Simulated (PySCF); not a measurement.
**Question.** Write Cartesian coordinates for Mo(C6H6)(CO)3, `[O+]#[C-]->[Mo]12345(<-[C-]#[O+])(<-[C-]#[O+])<-[cH]6[cH]->1[cH]->2[cH]->3[cH]->4[cH]->56` as optimised with PBE0-D3(BJ)/def2-SVP. (Singlet state.)

**Answer.** 
```xyz
19
C9H6MoO3 angstrom
Mo     0.0134   -0.1060   -0.6718
C      1.2330    0.8128    1.0938
C      0.0605    1.5755    0.9405
C     -1.2194    0.9449    1.0096
C     -1.3067   -0.4436    1.2201
C     -0.1175   -1.2210    1.3736
C      1.1423   -0.5971    1.3062
H      2.2102    1.2925    1.0276
H      0.1261    2.6486    0.7562
H     -2.1249    1.5382    0.8778
H     -2.2820   -0.9307    1.2514
H     -0.1878   -2.2991    1.5219
H      2.0520   -1.1910    1.4029
C      1.6096   -0.4323   -1.7811
O      2.5632   -0.6200   -2.3995
C     -0.5989    1.1289   -2.0817
O     -0.9617    1.8759   -2.8800
C     -0.8725   -1.5590   -1.6681
O     -1.4015   -2.4241   -2.2148
```

Any rigid rotation of these coordinates is as good. Atoms count from 1 in this order. Mo1 (molybdenum bonded to 9 C) has angles from 35.1° to 155.3°. All 3 C–O bonds measure 1.152 Å. The 6 C–C bonds span 1.407 Å (C4–C5) to 1.429 Å (C5–C6), a spread of 0.022 Å. The C–Mo distances run from 1.971 Å (Mo1–C14) to 2.335 Å (Mo1–C4), a spread of 0.364 Å.

Bonds between heavy atoms (Å): Mo1–C2 2.334, Mo1–C3 2.330, Mo1–C4 2.335, Mo1–C5 2.332, Mo1–C6 2.333, Mo1–C7 2.330, Mo1–C14 1.971, Mo1–C16 1.972, Mo1–C18 1.972, C2–C3 1.407, C2–C7 1.429, C3–C4 1.428, C4–C5 1.407, C5–C6 1.429, C6–C7 1.407, C14–O15 1.152, C16–O17 1.152, C18–O19 1.152.

The calculation used PBE0-D3(BJ)/def2-SVP geometry optimisation, gas phase, def2 core potentials past Kr (PySCF 2.14.0).

Point group: near C3v, missed by 0.14 Å at most; the miss may be what the optimiser left on a soft mode (C3 holds within 0.08 Å). PBE0-D3(BJ)/def2-SVP frequencies: not computed here. Torsions: Mo1–C2–C3–Mo1 0°, Mo1–C2–C7–Mo1 0°, Mo1–C3–C4–Mo1 0°, Mo1–C4–C5–Mo1 0°, Mo1–C5–C6–Mo1 0°.

Hardware: an Arm Neoverse V2 with one thread, shared host with 96 logical CPUs at a one-minute load of 35. Cost: 10 min of wall time, 1.3 GiB resident at most. These figures are those of the optimisation.
